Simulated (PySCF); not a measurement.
Compound: Zr(C5H4OH)Cl3, C5H5Cl3OZr (singlet state).
Bonds: Zr1–C2, Zr1–C4, Zr1–C5, Zr1–C6, Zr1–C7, Zr1–Cl13, Zr1–Cl14, Zr1–Cl15, C2–O3, C2–C4, C2–C7, C4–C5, C5–C6, C6–C7. Hydrogens: H8 on O3; H9 on C4; H10 on C5; H11 on C6; H12 on C7.

Computed with PySCF 2.14.0, PBE0-D3(BJ)/def2-SVP geometry optimisation, gas phase, def2 core potentials past Kr.

Problem. What internal coordinates does the optimisation give?

Solution. 
```tsv
bond	length (Å)
Zr1–C2	2.549
Zr1–C4, Zr1–C7	2.490
Zr1–C5, Zr1–C6	2.458
Zr1–Cl13, Zr1–Cl14	2.354
Zr1–Cl15	2.377
C2–O3	1.336
C2–C4, C2–C7	1.419
O3–H8	0.968
C4–C5, C6–C7	1.421
C4–H9, C7–H12	1.089
C5–C6	1.412
C5–H10, C6–H11	1.089
```

Bonds in one row agree within 0.01 Å and their mean is given. A selection of angles:
```tsv
angle	degrees
C2–Zr1–C4	32.6
C2–Zr1–C5	54.5
C2–Zr1–Cl13	115.0
C2–Zr1–Cl14	134.4
C2–Zr1–Cl15	80.4
C4–Zr1–C5	33.4
C4–Zr1–C6	55.3
C4–Zr1–C7	54.9
C4–Zr1–Cl13	88.3
C4–Zr1–Cl14	138.2
C4–Zr1–Cl15	106.4
C5–Zr1–C6	33.4
C5–Zr1–Cl13	93.7
C5–Zr1–Cl14	105.2
C5–Zr1–Cl15	135.0
C6–Zr1–Cl13	125.6
C6–Zr1–Cl14	85.8
C6–Zr1–Cl15	120.0
C7–Zr1–Cl13	143.1
C7–Zr1–Cl14	101.7
Cl13–Zr1–Cl14	105.9
Cl13–Zr1–Cl15	107.6
Zr1–C2–O3	121.8
Zr1–C2–C4	71.3
O3–C2–C4	123.7
O3–C2–C7	128.3
C4–C2–C7	108.0
Zr1–C4–C2	76.0
Zr1–C4–C5	72.0
C2–C4–C5	107.8
Zr1–C5–C4	74.6
Zr1–C5–C6	73.6
C4–C5–C6	108.2
H8–O3–C2	109.4
```

Dihedral angles: C4–Zr1–C2–O3 -119° (anticlinal); C2–Zr1–C5–C4 37° (synclinal); C2–Zr1–C6–C5 78° (synclinal); H8–O3–C2–Zr1 -55° (synclinal). The mirror-image conformer, all signs reversed, is as good.

Of the pairs four or more bonds apart, H8···Cl15 is among the closest relative to their van der Waals radii: 2.64 Å, 89 % of the sum of Bondi's values. The C–Zr distances run from 2.454 Å (Zr1–C5) to 2.549 Å (Zr1–C2), a spread of 0.095 Å. The Cl–Zr distances run from 2.353 Å (Zr1–Cl13) to 2.377 Å (Zr1–Cl15), a spread of 0.024 Å. Zr1 (zirconium bonded to 5 C and 3 Cl) has angles from 32.6° to 143.1°.

Point group: C1 (no symmetry element, even within 0.4 Å). Stationary, but not proved a minimum. Torsions: Zr1–C2–O3–H -55°, Zr1–C2–C4–Zr1 0°, Zr1–C2–C7–Zr1 0°, Zr1–C4–C5–Zr1 0°, Zr1–C5–C6–Zr1 0°.

Run time: the PBE0-D3(BJ)/def2-SVP geometry optimisation behind this (15 atoms in its input) took 16 min (wall time) on one thread of Arm Neoverse V1, with a peak memory of 0.96 GiB. The host was shared, so the time is rough.
